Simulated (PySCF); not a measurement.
# Computed properties of pentafluoroethane (C2HF5), SMILES FC(F)C(F)(F)F

C2HF5, SMILES C(F)(F)(F)C(F)F. Coordinates come from a ωB97X-D3(BJ)/def2-SVP optimisation. The conformer is the staggered one, the only distinct minimum for rotation about the C–C bond. All values are computed for the isolated molecule unless a solvent is named; none is compared with measurement here.

**Structure.** The optimised structure has Cs symmetry. All 18 harmonic modes at ωB97X-D3(BJ)/def2-SVP (PySCF) are real, so it is a minimum. With heavy atoms numbered as in [F:1][CH:2]([F:3])[C:4]([F:5])([F:6])[F:7], the shortest bond between them is C4–F5 at 1.329 Å and the longest C2–C4 at 1.533 Å.

**Vibrations.** The strongest infrared lines (harmonic, unscaled, degenerate partners summed) lie at 1288 cm⁻¹ (395 km/mol, C 76 %, F 24 %), 1249 cm⁻¹ (223 km/mol, C 59 %, H 21 %, F 20 %), 1356 cm⁻¹ (199 km/mol, C 63 %, H 24 %, F 13 %). The softest mode is at 68 cm⁻¹ and the zero-point energy is 24.3 kcal/mol.

**Electronic structure.** CAM-B3LYP/def2-TZVP (PySCF) places the frontier levels at -12.12 and 2.21 eV, a gap of 14.33 eV, and gives a dipole moment of 1.56 D and a mean polarisability of 28.0 bohr³.

**Excitations.** TDDFT-ωB97X/def2-SVPD (PySCF) has S1 at 10.49 eV (118 nm, f = 0.041, weak); the most intense of the 10 singlets computed lies at 12.35 eV (f = 0.07). T1 (TDA) is at 10.01 eV. No vertical singlet excitation falls in the visible range (under 3.1 eV).

**NMR.** GIAO shifts at B3LYP/pcSseg-1 (PySCF) (non-relativistic, atoms alike by connectivity averaged): ¹³C from 116.3 to 129.3 ppm against TMS; ¹H at 6.0 ppm against TMS; ¹⁹F from -161.6 to -107.2 ppm against CFCl3.
